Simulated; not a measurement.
A set of 12 reactions (ligand exchange), with CCSD(T)/CBS values in kJ/mol:

```csv
reaction,ΔE
`[GeH3][NH][GeH3]` + `N[SiH3]` → `[SiH3][NH][GeH3]` + `[NH2][GeH3]`,-1.4
`C[Se][Al]([F])[F]` + `BS` → `B[S][Al]([F])[F]` + `C[SeH]`,5.5
`OB(O)O` + H–F → `OB(O)F` + H₂O,-15.1
`BOCF` + `COC(O)S` → `BSC(O)OC` + `OCF`,24.4
`COB(O)F` + `[NH2][AlH2]` → `OB(F)[NH][AlH2]` + CH₃OH,29.1
`C[SiH]1CN1` + HCl → `Cl[SiH]1CN1` + CH₄,-103.1
`C[SiH2]OB[SiH3]` + `NN[SiH3]` → `NN([SiH3])[SiH3]` + `BO[SiH2]C`,-79.0
`C=CC[SiH3]` + `C#CO` → `C#CO[SiH3]` + `C=CC`,-95.4
`O[SiH2][SiH3]` + `BNC` → `BN(C)[SiH2][SiH3]` + H₂O,38.3
`CBS` + `[OH][AlH][Cl]` → `SB[O][AlH][Cl]` + CH₄,-120.8
`O[SiH](F)[SiH2]Br` + H₂Te → `O[SiH](F)[TeH]` + `[SiH3]Br`,-68.3
`N[CH]([SiH3])[ZnH]` + `BS` → `B[S][ZnH]` + `NC[SiH3]`,-123.7
```

Computed with an electronic-structure code on PBE0-D4/def2-TZVP structures; ΔE is electronic, products minus reactants. CCSD(T)/CBS adds triple-zeta CCSD(T) − MP2 to the extrapolated MP2 energy (def2 sets, frozen cores). This one scheme is used for every species. Functionals use def2-TZVPP. B3LYP here is the variant with VWN-RPA as its local correlation; programs differ in this. Elements past krypton have def2 core potentials. For Br, Ge, Se, Te outer-core shells are correlated without core-valence functions, which leaves a few kJ/mol of doubt a bond. Scalar relativity is left out up to krypton. One conformer a species, not always the lowest. Close contacts that the SMILES don't draw, and that count in the energies: H···Al 1.92 Å in `B[S][Al]([F])[F]`.

(1) Give the mean, mean absolute and largest difference (level minus CCSD(T)/CBS, kJ/mol) for: PBE-D4, r2SCAN-D4, PBE0-D4, ωB97X-V, ωB97M-V, B2PLYP, r2SCAN, B3LYP, HF/def2-TZVPP, SCS-MP2/def2-TZVPP, CCSD/def2-TZVPP, MP2/def2-QZVPP, MP2/CBS(def2), CCSD/CBS(def2). (Best estimate.)

The largest T1 diagnostic in the set is 0.017, for `B[S][ZnH]` (customary mark 0.02).

CCSD(T)/CBS is a level of theory with its own doubt, and the functionals carry their triple-zeta basis error, so these figures describe this set and don't rank the functionals.

## Answers

(1) Computed: 
| level | mean | mean absolute | largest |
| --- | --- | --- | --- |
| PBE-D4 | 4.4 | 7.4 | 19.9 |
| r2SCAN-D4 | 0.6 | 4.4 | 9.7 |
| PBE0-D4 | 2.5 | 4.5 | 14.7 |
| ωB97X-V | 1.9 | 2.5 | 7.6 |
| ωB97M-V | 1.0 | 1.6 | 5.6 |
| B2PLYP | 1.1 | 3.9 | 13.9 |
| r2SCAN | 0.8 | 4.4 | 12.4 |
| B3LYP | 3.0 | 6.3 | 22.2 |
| HF/def2-TZVPP | -1.4 | 13.2 | 25.6 |
| SCS-MP2/def2-TZVPP | -1.0 | 3.5 | -10.0 |
| CCSD/def2-TZVPP | 1.3 | 2.4 | 6.6 |
| MP2/def2-QZVPP | -2.4 | 2.9 | -10.3 |
| MP2/CBS(def2) | -2.7 | 3.2 | -12.1 |
| CCSD/CBS(def2) | 0.2 | 1.7 | 4.7 |

Wall-clock times of runs on species here (2 to 15 atoms): PBE-D4/def2-TZVPP single point (45 runs), 0.2 to 6 s each on 2 to 4 threads, plus one NVIDIA H100 GPU for one of the runs; wB97X-V/def2-TZVPP single point (45 runs), 0.4 to 16 s each on 2 to 4 threads, plus one NVIDIA H100 GPU for one of the runs; MP2/def2-QZVPP single point (30 runs), 4.3 to 40 s each on 2 to 4 threads, plus one NVIDIA H100 GPU for one of the runs; PBE0-D4/def2-TZVP vibrational analysis (41 runs), 0.8 s to 4.5 min each on 2 to 4 threads. They ran on various AMD EPYC, Arm Neoverse and Intel Xeon processors (where recorded). Some hosts and some GPUs were shared, so the times are rough. The program was a development build.
